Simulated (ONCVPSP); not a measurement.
# protactinium, ONCV: configuration errors across variants

```
Element                 : protactinium
Generator               : ONCVPSP 4.0.1
Type                    : optimised norm-conserving Vanderbilt (ONCV)
Functional              : PBE
Relativity              : scalar-relativistic
Frozen core             : [Xe] 4f14
Valence charge          : 23
Reference configuration : 5d10 5f2 6s2 6p6 6d1.5 7s1.5
Partial waves           : 6s+7s: rc 2.10 bohr, ncon 4, nbas 8, qcut 5.6 1/bohr, 2 projectors; 6p: rc 2.80 bohr, ncon 5, nbas 10, qcut 5.1 1/bohr, 2 projectors, debl 1.4 Ha; 5d+6d: rc 1.45 bohr, ncon 4, nbas 8, qcut 9.5 1/bohr, 3 projectors, debl 1.1 Ha; 5f: rc 1.80 bohr, ncon 4, nbas 8, qcut 10.4 1/bohr, 2 projectors, debl 3.4 Ha
Local potential         : polynomial inside 1.15 bohr (lpopt 4, dvloc0 2 Ha)
Core correction         : Teter function, fcfact 1.75, rcfact 1
```

All-electron excitation energies from the reference (eV): (1) 5d10 5f2 6s2 6p6 6d1 7s2 -0.914; (2) 5d10 5f2 6s2 6p6 6d1 7s1 5.675; (3) 5d10 5f2 6s2 6p6 6d1 7s0 17.499; (4) 5d10 5f2 6s2 6p6 6d1 7s0 7p1 9.546.

A true bound ghost makes a file unfit for plane-wave use even where its test errors are small: the radial tests pick states by their node count and pass the ghost by.

Errors AE − PS in meV (a dash: test not solved or not reliable):

| change | (1) | (2) | (3) | (4) | bound ghosts | GHOST(+) flags above zero |
| --- | --- | --- | --- | --- | --- | --- |
| base | +1.3 | -1.9 | -7.2 | -3.1 | s | p |
| core correction Teter function, fcfact 1.75, rcfact 0.98 | +1.3 | -1.9 | -7.2 | -3.1 | s | p |
| core correction Teter function, fcfact 1.75, rcfact 1.1 | +1.3 | -1.9 | -7.2 | -3.1 | s | p |
| core correction Teter function, fcfact 1.75, rcfact 1.18 | +1.3 | -1.9 | -7.2 | -3.1 | s | p |
| core correction Teter function, fcfact 1.75, rcfact 1.34 | +1.3 | -1.9 | -7.2 | -3.1 | s | p |
| core correction Teter function, fcfact 1.75, rcfact 1.58 | +1.3 | -2.0 | -7.2 | -3.1 | s | p |
| core correction Teter function, fcfact 1.75, rcfact 1.68 | +1.2 | -2.0 | -7.3 | -3.2 | s | p |
| core correction Teter function, fcfact 1.75, rcfact 1.8 | +1.2 | -2.0 | -7.4 | -3.3 | s | p |
| core correction Teter function, fcfact 1.75, rcfact 1.9 | +1.1 | -2.1 | -7.6 | -3.5 | s | p |
| core correction Teter function, fcfact 1.75, rcfact 2.08 | +0.9 | -2.2 | -8.7 | -4.5 | s | p |

Problem. Give the same row for: core correction Teter function, fcfact 1.75, rcfact 1.4.

Solution. +1.3, -2.0, -7.2, -3.1; bound ghosts: s; GHOST(+) flags above zero: p.

Timing: 9 timed runs behind this took 5.8 to 6.2 s of wall time each (median 6.1 s), on one thread (processor not recorded).
